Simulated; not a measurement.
Q: Excited configurations of the nobelium ion No2+: one electron is placed in a higher orbital outside [Rn] 5f13. The ground configuration is [Rn] 5f14. Calculated with a radial shooting solver on a logarithmic mesh with Libxc functionals: Dirac Kohn-Sham, PBE, spin-unpolarised, spherical densities, finite nucleus; open shells fill j = l - 1/2 first; Fermi nuclear charge, rms radius 5.9 fm (estimated from 0.836 A^(1/3) + 0.57 fm). Excitation = E - E(ground); binding = E(ion) - E, where the ion is the core of charge +3; n* = 3/sqrt(2 binding) in atomic units, and the quantum defect is n - n*.

outer orbital  excitation (eV)  binding (eV)     n*  quantum defect  eigenvalue (eV)  <r> (bohr)
6d3/2                    7.722        19.570  2.501           3.499          -15.000       2.424
6f5/2                   19.420         7.872  3.944           2.056           -6.241       5.780
7s1/2                    5.741        21.550  2.384           4.616          -17.983       3.035
7p1/2                   10.631        16.660  2.711           4.289          -13.709       3.576
7f5/2                   22.036         5.256  4.827           2.173           -4.352       9.920

Estimate the row for 7d3/2.

A: excitation (eV) 17.836; binding (eV) 9.456; n* 3.599; quantum defect 3.401; eigenvalue (eV) -7.872; <r> (bohr) 5.751. The Delta-SCF ionisation energy is 27.292 eV (NIST Atomic Spectra Database: 25.8 eV, semi-empirical). Self-interaction in the functional shifts the binding energies and quantum defects, so they are the method's values and not measured ones. Spin polarisation and multiplet splitting are left out, so open shells lie too high by an amount that depends on their filling.

Beside tabulated values, note that spin-unpolarised runs miss the spin-polarisation part of the exchange energy of open shells.

Cost: 8 timed runs behind this needed 0.21 to 0.26 s of wall time each (median 0.23 s), on one thread (processor not recorded).
